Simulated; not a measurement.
Computed with an electronic-structure code on PBE0-D4/def2-TZVP structures; ΔE is electronic, products minus reactants. CCSD(T)/CBS adds triple-zeta CCSD(T) − MP2 to the extrapolated MP2 energy (def2 sets, frozen cores). This one scheme is used for every species. DFT in def2-TZVPP. B3LYP here is the variant with VWN-RPA as its local correlation; programs differ in this. For Ga outer-core shells are correlated without core-valence functions, which leaves a few kJ/mol of doubt a bond. Scalar relativity is left out up to krypton. One conformer a species, not always the lowest.

Consider the formal exchange of groups at a Ga–C bond: `C#[C][Ga]([F])[F]` + `C=C` → `C=[CH][Ga]([F])[F]` + `C#C`.

```csv
level,ΔE (kcal/mol)
PBE-D4,4.6
revPBE-D4,4.8
B97M-V,6.6
PBE0,5.6
B3LYP,5.7
HF/def2-TZVPP,8.3
SCS-MP2/def2-QZVPP,6.7
MP2/CBS(def2),5.6
```

Task: What does CCSD(T)/CBS give? (An estimate is asked.)

Result: Computed: +5.5 kcal/mol. The listed levels differ from it by -0.9, -0.7, 1.1, 0.1, 0.2, 2.8, 1.2, 0.1 kcal/mol.

Task: What do rigid-rotor, harmonic-oscillator terms from PBE0-D4/def2-TZVP frequencies (298.15 K, 1 bar) make of the CCSD(T)/CBS value? (Estimate.)

Result: the program gave: ΔZPE = -0.4 kcal/mol, ΔH = +5.2 kcal/mol, ΔS = -4 J/(mol·K), ΔG = +5.5 kcal/mol.

Largest T1 diagnostic among the species: 0.015.

From BLYP to BHLYP (50 % exact exchange), in def2-TZVPP and without D4, ΔE moves by +1.3 kcal/mol. Leaving LDA and LC-ωPBE aside and taking each functional with its dispersion term where it has one, the values, not all of them listed here, spread over 2.0 kcal/mol, from BLYP-D4 to B97M-V. LDA lies −1.1 kcal/mol from PBE without D4.

CCSD(T)/CBS has its own doubt, a few kJ/mol and more with outer-core shells, so smaller differences from it don't rank the levels.

Wall times of runs on species here (4 to 8 atoms): revPBE-D4/def2-TZVPP single point (4 runs), 0.3 to 1.3 s each on 2 to 4 threads; PBE0-D4/def2-TZVPP single point (4 runs), 0.4 to 2.1 s each on 2 to 4 threads; CCSD(T)/def2-QZVPP single point (2 runs), 7 to 10 s each on 2 threads, plus one NVIDIA H100 GPU for one of the runs; PBE0-D4/def2-TZVP vibrational analysis (4 runs), 6 to 70 s each on 2 to 4 threads. They ran on AMD EPYC 7R13 or Intel Xeon 6975P-C (where recorded). Some hosts and some GPUs were shared with other jobs. The program was a development build.
